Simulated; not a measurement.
The curium ion Cm+ inside a hard spherical wall (all orbitals vanish at R), configuration held at [Rn] 5f7 7s2 and not refilled when levels cross. Calculated with a radial shooting solver on a logarithmic mesh with Libxc functionals: scalar-relativistic Kohn-Sham, r2SCAN, spin-polarised, spherical densities, finite nucleus; open shells are filled with parallel spins first (spin-orbit coupling, left out, can overturn this in heavy ions); meta-GGA in the generalised Kohn-Sham scheme; Fermi nuclear charge, rms radius 5.8153 fm. Eigenvalues in eV for spin up, with the zero of energy where the potential of the charges vanishes at infinity; a dash marks a level that is unbound or too diffuse for the functional's potential to be trusted. A positive occupied level is held by the wall or, in an anion where self-interaction has pushed it up, behind a barrier. The pressure on the wall is -dE/dV.

| R (bohr) | E (hartree) | kinetic (hartree) | e(6s) | e(6p) | e(5f) | e(7s) | e(6d, empty) | e(7p, empty) | pressure (GPa) |
|---|---|---|---|---|---|---|---|---|---|
| free | -31203.0582 | 37341.158 | -66.878 | -35.779 | -16.633 | -10.781 | -9.077 | -5.665 | 0 |
| 12 | -31203.0582 | 37341.158 | -66.877 | -35.778 | -16.632 | -10.780 | -9.076 | -5.661 | 0.000282 |
| 10 | -31203.0580 | 37341.161 | -66.863 | -35.764 | -16.618 | -10.769 | -9.064 | -5.622 | 0.00794 |
| 8 | -31203.0542 | 37341.203 | -66.715 | -35.622 | -16.472 | -10.641 | -8.938 | -5.276 | 0.199 |
| 7 | -31203.0430 | 37341.298 | -66.429 | -35.347 | -16.187 | -10.349 | -8.685 | -4.589 | 0.941 |
| 5 | -31202.8694 | 37342.296 | -64.450 | -33.498 | -14.199 | -7.158 | -6.588 | 1.610 | 22.2 |
| 4 | -31202.3506 | 37344.836 | -61.341 | -30.632 | -10.929 | 0.419 | -2.447 | 14.131 | 147 |
| 3.5 | -31201.5710 | 37348.500 | -57.979 | -27.365 | -7.207 | 10.163 | 2.594 | 28.646 | 444 |

Time and hardware: 8 timed runs behind this took 0.36 to 0.48 s of wall time each (median 0.43 s), on one thread (processor not recorded).
